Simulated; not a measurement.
Basis sets compared for the cluster NbC₈⁺. The state is a singlet with charge 1. Geometry PBE-D4/def2-SVP. The program on 4 threads of Intel Xeon on a shared host; times are rough, and most runs start from earlier orbitals.

```xyz
9

Nb    3.324    0.501    0.427
C     3.259   -1.136    1.357
C    -3.582    0.395   -0.998
C    -1.039    0.504   -0.513
C     0.221    0.553   -0.270
C    -2.312    0.449   -0.756
C     3.490   -2.244    2.041
C     1.515    0.632   -0.037
C    -4.876    0.346   -1.252
```

In the def2 sets Nb takes a core potential; there is no spin–orbit coupling. The restricted singlet is unstable towards broken spin symmetry in Hartree–Fock (as tested in another run); at PBE-D4/def2-SVP, PBE-D4/def2-TZVP, PBE0-D4/def2-SVP, PBE0-D4/def2-TZVP this wasn't settled. No other spin state of charge 1 was run. Another isomer (singlet) lies 2.89 eV lower at PBE0-D4/def2-TZVP; other spin states weren't run for this one.

| level | functions | energy (Eh) | HOMO (eV) | LUMO (eV) | wall time |
| --- | --- | --- | --- | --- | --- |
| PBE-D4/def2-SVP | 143 | -360.5190 | -10.54 | -9.73 | 1.2 s |
| PBE0-D4/def2-SVP | 143 | -360.4354 | -11.25 | -8.89 | 1.6 s |

Question: Estimate the rows for PBE-D4/def2-TZVP (with forces), PBE0-D4/def2-TZVP.

Answer: 
| level | functions | energy (Eh) | HOMO (eV) | LUMO (eV) | wall time |
| --- | --- | --- | --- | --- | --- |
| PBE-D4/def2-TZVP (with forces) | 288 | -360.8649 | -10.52 | -9.72 | 3.1 s |
| PBE0-D4/def2-TZVP | 288 | -360.7818 | -11.20 | -8.85 | 4.2 s |
